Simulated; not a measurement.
A short molecular-dynamics run on [CrO(cat)2]- (C₁₂H₈CrO₅⁻).

```yaml
crystal:
  periodic: [false, false, false]
  atoms:
    - {symbol: Cr, position_ang: [0.007513, -0.001995, 1.074283]}
    - {symbol: O, position_ang: [0.020207, -0.002996, 2.641162]}
    - {symbol: O, position_ang: [1.800584, 0.019311, 0.499548]}
    - {symbol: C, position_ang: [2.251213, 1.233627, 0.166135]}
    - {symbol: C, position_ang: [3.571747, 1.551415, -0.189414]}
    - {symbol: C, position_ang: [3.886015, 2.884206, -0.529927]}
    - {symbol: C, position_ang: [2.894634, 3.879632, -0.520648]}
    - {symbol: C, position_ang: [1.563867, 3.567508, -0.170407]}
    - {symbol: C, position_ang: [1.244150, 2.244988, 0.175820]}
    - {symbol: O, position_ang: [0.031131, 1.796136, 0.516289]}
    - {symbol: H, position_ang: [4.332534, 0.755992, -0.195195]}
    - {symbol: H, position_ang: [4.920519, 3.143241, -0.806949]}
    - {symbol: H, position_ang: [3.155324, 4.915640, -0.790380]}
    - {symbol: H, position_ang: [0.771432, 4.331368, -0.161547]}
    - {symbol: O, position_ang: [-1.793456, -0.022175, 0.526010]}
    - {symbol: C, position_ang: [-2.248929, -1.234641, 0.192723]}
    - {symbol: C, position_ang: [-3.573430, -1.550009, -0.149682]}
    - {symbol: C, position_ang: [-3.893056, -2.881960, -0.489032]}
    - {symbol: C, position_ang: [-2.901947, -3.877527, -0.496928]}
    - {symbol: C, position_ang: [-1.565934, -3.566699, -0.165452]}
    - {symbol: C, position_ang: [-1.241644, -2.246322, 0.184668]}
    - {symbol: O, position_ang: [-0.024709, -1.799058, 0.512375]}
    - {symbol: H, position_ang: [-4.334758, -0.755144, -0.139029]}
    - {symbol: H, position_ang: [-4.931528, -3.140030, -0.751795]}
    - {symbol: H, position_ang: [-3.166835, -4.912719, -0.765790]}
    - {symbol: H, position_ang: [-0.774634, -4.331808, -0.166829]}
basis:
  gaussian: {orbitals: "6-31G*"}
total_charge: -1
magnetization: {spin_polarized: true, initial_magnetization: 1}
hamiltonian: {xc: {name: PBE}, dispersion: d3bj}
md: {timestep: 2 fs, n_steps: 15, ensemble: nvt_langevin, temperature: 1500, initial_velocities: maxwell_boltzmann, friction: 0.01, seed: 515}
scf: {omitted_lower_state_checks: [starts]}
```

```sh
$ dft run in.yaml --threads 2 --pin off --events-out ev --progress --plain --max-ram 32768MiB --backend cuda --devices 0, --max-vram 18GiB
```

```
step  time (fs)  potential energy (eV)  kinetic (eV)  T (K)
   0        0.0            -51204.1990        4.8472   1442
   1        2.0            -51202.4336        3.8574   1148
   2        4.0            -51202.2130        3.2505    967
   3        6.0            -51200.8598        2.1667    645
   4        8.0            -51200.6973        2.0685    615
   5       10.0            -51202.2217        3.5965   1070
   6       12.0            -51201.4439        2.9459    877
   7       14.0            -51201.8823        3.1789    946
   8       16.0            -51201.3000        3.0776    916
   9       18.0            -51200.4511        2.3822    709
  10       20.0            -51201.6332        3.2090    955
  11       22.0            -51201.4155        3.2234    959
  12       24.0            -51201.1186        3.1324    932
  13       26.0            -51200.7068        2.7380    815
  14       28.0            -51199.8013        2.1432    638
  15       30.0            -51201.1276        3.3470    996
```

Velocities are drawn at the set temperature; a run this short doesn't reach equilibrium. Under Langevin dynamics the printed temperature counts 3N degrees of freedom, so it starts below the set value.

The 6-31G sets use Cartesian d functions. The highest occupied level of an anion often lies above zero with these methods, and sets without diffuse functions describe the outer electron poorly.

Frames (Å, forces in eV/Å):

```xyz
26
time=0.0 fs
Cr    0.008   -0.002    1.074    0.002    0.000   -0.536
O     0.020   -0.003    2.641    0.003   -0.002    0.706
O     1.801    0.019    0.500   -0.068   -0.399    0.025
C     2.251    1.234    0.166    0.132    0.475   -0.087
C     3.572    1.551   -0.189    0.031   -0.116   -0.001
C     3.886    2.884   -0.530    0.085    0.027   -0.029
C     2.895    3.880   -0.521    0.027    0.085   -0.027
C     1.564    3.568   -0.170   -0.115    0.032    0.000
C     1.244    2.245    0.176    0.472    0.128   -0.093
O     0.031    1.796    0.516   -0.398   -0.064    0.027
H     4.333    0.756   -0.195   -0.113    0.148    0.000
H     4.921    3.143   -0.807   -0.176   -0.050    0.052
H     3.155    4.916   -0.790   -0.051   -0.176    0.050
H     0.771    4.331   -0.162    0.147   -0.113   -0.003
O    -1.793   -0.022    0.526    0.062    0.400    0.029
C    -2.249   -1.235    0.193   -0.120   -0.480   -0.104
C    -3.573   -1.550   -0.150   -0.039    0.107    0.026
C    -3.893   -2.882   -0.489   -0.084   -0.021   -0.033
C    -2.902   -3.878   -0.497   -0.022   -0.084   -0.032
C    -1.566   -3.567   -0.165    0.108   -0.039    0.024
C    -1.242   -2.246    0.185   -0.484   -0.119   -0.098
O    -0.025   -1.799    0.512    0.401    0.064    0.025
H    -4.335   -0.755   -0.139    0.115   -0.146   -0.010
H    -4.932   -3.140   -0.752    0.177    0.051    0.048
H    -3.167   -4.913   -0.766    0.052    0.177    0.049
H    -0.775   -4.332   -0.167   -0.145    0.116   -0.008
26
time=2.0 fs
Cr    0.014    0.001    1.087   -0.591    0.210   -2.182
O     0.031   -0.027    2.624    0.072    0.057    2.306
O     1.789    0.016    0.487   -0.063   -0.996    0.194
C     2.240    1.205    0.147   -0.031    1.837   -0.447
C     3.554    1.548   -0.219    0.456   -0.378    0.416
C     3.859    2.888   -0.518    0.486   -1.305    0.003
C     2.883    3.847   -0.519    2.818    3.262   -1.484
C     1.616    3.568   -0.190   -3.874   -0.460    0.629
C     1.248    2.257    0.139   -0.274   -1.287    0.614
O    -0.003    1.803    0.517    1.136    0.500   -0.409
H     4.379    0.816   -0.162   -0.376   -0.013   -0.100
H     4.866    3.156   -0.779    0.718    0.101   -0.173
H     3.220    4.898   -0.873   -0.772   -1.313    0.666
H     0.814    4.320   -0.219    0.135    0.009    0.066
O    -1.786   -0.017    0.533   -0.075   -0.378   -0.023
C    -2.266   -1.264    0.199    1.746    2.362    0.551
C    -3.554   -1.493   -0.144    0.305   -5.606   -0.885
C    -3.918   -2.903   -0.479    9.557    3.916    1.683
C    -2.911   -3.869   -0.502   -0.034   -1.404   -0.292
C    -1.541   -3.568   -0.151   -4.657    4.078   -0.277
C    -1.236   -2.225    0.195    0.299   -1.962   -0.280
O    -0.006   -1.790    0.529   -0.352   -0.082   -0.180
H    -4.329   -0.849   -0.043   -2.297    2.622    0.261
H    -4.831   -3.057   -0.579   -8.704   -1.915   -1.329
H    -3.212   -4.956   -0.824    0.690    1.726    0.675
H    -0.884   -4.300   -0.159    3.683   -3.582   -0.005
26
time=6.0 fs
Cr    0.020    0.010    1.109   -1.036    0.604   -3.348
O     0.054   -0.066    2.626    0.136    0.137    3.466
O     1.764   -0.003    0.468    0.333   -0.778    0.061
C     2.228    1.166    0.088   -0.892    2.653   -0.340
C     3.530    1.531   -0.274    0.672   -0.080    0.954
C     3.822    2.888   -0.500    3.313   -3.495   -0.354
C     2.902    3.823   -0.528    3.440    2.980   -1.488
C     1.679    3.548   -0.235   -7.748   -0.366    1.024
C     1.244    2.271    0.069   -0.779   -3.197    1.364
O    -0.055    1.822    0.510    2.630    0.762   -0.825
H     4.419    0.923   -0.095   -0.229   -0.738   -0.249
H     4.849    3.140   -0.748    0.454    0.020   -0.053
H     3.261    4.737   -0.915   -0.093    1.863   -0.210
H     0.898    4.306   -0.333   -0.216    0.262    0.216
O    -1.765   -0.014    0.549   -0.472   -1.113    0.005
C    -2.278   -1.302    0.228    3.345    5.078    1.032
C    -3.536   -1.436   -0.146   -6.312   -3.955   -0.014
C    -3.923   -2.909   -0.449   -2.692    3.347    1.085
C    -2.929   -3.874   -0.522    1.171    1.504    0.907
C    -1.535   -3.539   -0.132   -0.474   -2.315   -0.764
C    -1.224   -2.207    0.217    1.404   -2.917   -0.188
O     0.021   -1.768    0.561   -1.299   -0.606   -0.524
H    -4.489   -0.772    0.152    2.581   -0.895   -0.875
H    -5.221   -3.064   -0.348    3.900   -0.079   -0.862
H    -3.213   -4.849   -0.854    0.106   -1.090    0.027
H    -0.791   -4.482   -0.119   -1.243    2.414   -0.048
26
time=10.0 fs
Cr    0.019    0.024    1.130   -0.683    0.435   -3.063
O     0.084   -0.096    2.651    0.062    0.258    3.018
O     1.740   -0.024    0.458    0.957    0.594   -0.410
C     2.218    1.166    0.040   -1.773    0.757    0.223
C     3.511    1.499   -0.326    1.203    0.160    1.415
C     3.833    2.857   -0.484    3.519   -2.155   -0.941
C     2.968    3.845   -0.548   -1.753    2.597   -0.701
C     1.641    3.533   -0.269   -1.833    1.449   -0.571
C     1.229    2.249    0.015   -1.328   -2.138    1.499
O    -0.079    1.844    0.493    2.909    0.238   -0.852
H     4.416    0.956   -0.029   -0.391   -1.018   -0.416
H     4.880    3.097   -0.705    0.218   -0.178    0.068
H     3.304    4.826   -0.943   -0.446   -0.141    0.537
H     0.910    4.349   -0.400   -0.204   -0.278    0.376
O    -1.743   -0.023    0.549   -0.735   -0.794    0.174
C    -2.244   -1.283    0.267   -0.055    2.781   -0.843
C    -3.599   -1.437   -0.148    0.598   -2.927    1.549
C    -3.947   -2.857   -0.410   -0.833    1.221    0.753
C    -2.932   -3.860   -0.526    0.794    1.921    0.931
C    -1.537   -3.517   -0.136   -1.224   -2.717   -1.130
C    -1.189   -2.236    0.225   -0.219    0.498    0.427
O     0.033   -1.756    0.584   -0.941   -1.014   -0.534
H    -4.365   -0.701    0.208    0.595   -0.421   -0.672
H    -5.090   -3.088   -0.246    1.997    0.014   -1.045
H    -3.183   -4.855   -0.913    0.120   -0.059    0.412
H    -0.789   -4.366   -0.111   -0.554    0.917   -0.204
26
time=14.0 fs
Cr    0.014    0.036    1.145    0.191   -0.132   -1.131
O     0.117   -0.136    2.699   -0.138    0.530    0.940
O     1.729   -0.036    0.449    0.867    1.119   -0.529
C     2.186    1.177    0.011   -0.268   -0.778    0.057
C     3.513    1.475   -0.355    0.463   -0.320    1.685
C     3.895    2.808   -0.470    0.267    1.889   -1.264
C     3.008    3.890   -0.570   -2.558    0.739   -0.311
C     1.577    3.535   -0.311    2.866   -0.116   -0.687
C     1.206    2.200   -0.024   -1.402    1.066    1.089
O    -0.081    1.859    0.468    2.360   -0.525   -0.536
H     4.385    0.850   -0.083   -0.703   -0.605   -0.407
H     4.945    3.037   -0.618    0.543   -0.113   -0.054
H     3.276    5.034   -0.943   -0.471   -2.970    1.208
H     0.872    4.332   -0.349   -0.982    0.572    0.105
O    -1.725   -0.037    0.550   -0.741    1.008    0.412
C    -2.217   -1.226    0.297   -0.787   -2.429   -2.160
C    -3.653   -1.486   -0.137    4.744    2.044    2.695
C    -3.962   -2.789   -0.359    2.381   -2.815   -0.634
C    -2.915   -3.825   -0.510   -0.337    1.488    0.598
C    -1.570   -3.517   -0.160   -0.447   -0.474   -0.607
C    -1.151   -2.270    0.225   -2.807    3.806    0.961
O     0.037   -1.758    0.602   -0.285   -1.172   -0.509
H    -4.199   -0.615    0.212   -1.178   -0.115   -0.438
H    -4.933   -3.162   -0.254   -2.034   -0.452   -0.492
H    -3.145   -4.843   -0.880   -0.150    0.408    0.404
H    -0.740   -4.178   -0.173    0.606   -1.652   -0.394
26
time=18.0 fs
Cr    0.013    0.054    1.161    0.586   -0.896    0.341
O     0.158   -0.178    2.748   -0.343    0.858   -0.822
O     1.724   -0.052    0.435    0.435    1.457   -0.508
C     2.133    1.185   -0.013    2.235   -1.416   -0.376
C     3.520    1.463   -0.364   -1.578   -0.139    1.247
C     3.967    2.774   -0.472   -1.116    3.393   -1.020
C     3.003    3.941   -0.595   -3.548  -10.013    2.096
C     1.545    3.530   -0.358    2.397    0.682   -0.182
C     1.167    2.169   -0.044   -0.128    3.096    0.199
O    -0.061    1.875    0.435    0.364   -1.154    0.312
H     4.238    0.653   -0.247    0.098   -0.214   -0.033
H     5.061    2.996   -0.517   -0.601   -0.214   -0.184
H     3.155    4.892   -0.748    1.539    5.425   -0.840
H     0.749    4.329   -0.266    0.732   -0.752   -0.232
O    -1.726   -0.042    0.552   -0.150    2.732    0.699
C    -2.199   -1.201    0.300   -1.197   -4.553   -1.964
C    -3.649   -1.516   -0.102    3.287    7.751    3.247
C    -3.958   -2.751   -0.321   -2.674   -8.309   -1.283
C    -2.885   -3.773   -0.493   -3.305    0.902    0.084
C    -1.609   -3.541   -0.199    6.803    0.815    0.843
C    -1.147   -2.245    0.237   -3.336    1.511    0.224
O     0.043   -1.767    0.613   -0.363   -0.795   -0.425
H    -4.250   -0.531    0.139    0.312   -2.166   -0.720
H    -5.106   -3.351   -0.297    2.932    2.312   -0.385
H    -3.125   -4.756   -0.820   -0.693   -1.021   -0.264
H    -0.619   -4.238   -0.292   -2.688    0.709   -0.053
26
time=22.0 fs
Cr    0.017    0.070    1.185    0.489   -1.745    0.576
O     0.195   -0.215    2.783   -0.437    1.152   -1.673
O     1.722   -0.063    0.403   -0.045    1.773   -0.375
C     2.104    1.189   -0.044    2.761   -1.147   -0.313
C     3.512    1.455   -0.361   -1.199   -1.049    0.626
C     4.016    2.779   -0.485   -3.258    1.171   -0.428
C     2.952    3.901   -0.595    0.453   -0.388    1.195
C     1.555    3.528   -0.404    1.659   -0.952    0.474
C     1.142    2.179   -0.057    1.736    2.275   -0.515
O    -0.042    1.875    0.408   -1.291   -1.022    0.931
H     4.077    0.450   -0.368   -0.086    1.763    0.119
H     5.094    2.936   -0.462    0.040    0.359   -0.341
H     3.182    5.114   -0.549   -0.209   -3.215   -0.332
H     0.741    4.223   -0.237   -0.036    0.812   -0.292
O    -1.733   -0.027    0.568    0.205    1.560    0.606
C    -2.189   -1.234    0.280   -2.561   -0.035   -0.633
C    -3.608   -1.463   -0.039    2.746   -2.893    0.387
C    -3.992   -2.806   -0.317    4.911    1.965    0.309
C    -2.899   -3.711   -0.476   -2.569   -2.114   -0.382
C    -1.579   -3.565   -0.228   -0.635    6.726    1.868
C    -1.178   -2.192    0.245   -0.281   -3.001   -0.683
O     0.046   -1.772    0.605   -0.981   -0.068   -0.265
H    -4.285   -0.680   -0.038   -1.419    1.926    0.267
H    -4.921   -3.220   -0.373   -3.081   -0.640   -0.444
H    -3.201   -4.733   -0.780    0.006    0.077    0.021
H    -0.868   -4.236   -0.401    3.082   -3.289   -0.702
26
time=26.0 fs
Cr    0.023    0.073    1.220    0.174   -1.828   -0.336
O     0.215   -0.244    2.807   -0.395    1.240   -1.639
O     1.702   -0.057    0.369   -0.049    1.523   -0.165
C     2.111    1.177   -0.069    0.901    0.698   -0.089
C     3.491    1.451   -0.351   -1.162    0.798   -0.045
C     4.029    2.784   -0.510   -4.382   -0.266   -0.103
C     2.901    3.850   -0.590    5.226   -0.475    0.811
C     1.602    3.510   -0.435   -2.970   -0.064    1.279
C     1.159    2.228   -0.091    0.899   -1.851    0.418
O    -0.041    1.873    0.385   -0.203   -0.264    0.578
H     3.922    0.467   -0.430    1.654   -0.208    0.141
H     5.112    2.910   -0.486   -0.033    0.545   -0.325
H     3.176    4.930   -0.410   -0.073   -0.858   -0.672
H     0.780    4.209   -0.176    0.577    0.532   -0.599
O    -1.732    0.005    0.589    0.215   -0.557    0.204
C    -2.195   -1.274    0.248   -1.554    5.194    1.232
C    -3.536   -1.425    0.023   -4.684   -2.375   -1.985
C    -3.972   -2.850   -0.334   -2.248    5.611    0.898
C    -2.942   -3.675   -0.462    1.446   -4.410   -0.664
C    -1.542   -3.518   -0.237    0.068   -0.124   -0.546
C    -1.200   -2.179    0.231    3.216   -4.919   -0.686
O     0.041   -1.788    0.599   -1.319    0.479   -0.136
H    -4.424   -0.626   -0.157    2.618   -1.238    0.941
H    -5.111   -3.108   -0.536    2.407    0.464    0.382
H    -3.307   -4.683   -0.736    0.659   -0.243   -0.130
H    -0.883   -4.472   -0.580   -0.987    2.596    1.235
26
time=30.0 fs
Cr    0.030    0.068    1.258   -0.156   -1.538   -2.100
O     0.238   -0.265    2.814   -0.279    1.086   -0.735
O     1.667   -0.028    0.340    0.146    0.691    0.045
C     2.127    1.171   -0.095   -1.243    1.184    0.387
C     3.454    1.454   -0.352    1.773   -0.604   -0.990
C     3.992    2.774   -0.543   -3.015   -0.332    0.065
C     2.908    3.789   -0.566    6.087   -1.579   -0.166
C     1.621    3.496   -0.452   -3.676    1.389    0.919
C     1.184    2.249   -0.129   -1.282   -3.564    1.533
O    -0.048    1.875    0.371    1.042   -0.001    0.222
H     3.972    0.488   -0.510    0.831    0.543    0.416
H     5.089    2.950   -0.608   -0.772    0.134   -0.071
H     3.218    4.773   -0.369    0.449    1.916   -0.362
H     0.915    4.321   -0.256   -0.010   -0.077   -0.313
O    -1.735    0.019    0.600    0.337   -0.706    0.184
C    -2.215   -1.231    0.229    2.615    2.471    1.834
C    -3.509   -1.422    0.044   -4.822   -2.936   -2.364
C    -3.973   -2.813   -0.358   -2.127    4.467    0.703
C    -2.973   -3.689   -0.465    1.753   -2.538   -0.285
C    -1.518   -3.468   -0.239   -2.943   -3.367   -2.063
C    -1.192   -2.225    0.200    1.513    0.821    0.591
O     0.020   -1.806    0.598   -0.541    0.623    0.045
H    -4.275   -0.654   -0.151    0.505    0.348    0.696
H    -5.151   -2.977   -0.608    2.905    0.127    0.661
H    -3.343   -4.695   -0.707    0.707   -0.356   -0.231
H    -0.981   -4.392   -0.686    0.202    1.798    1.381
```

Hardware: 2 threads of AMD EPYC 7R13 on a shared host and a share (18 GiB) of an NVIDIA H100 80GB HBM3. Wall time 98 s.
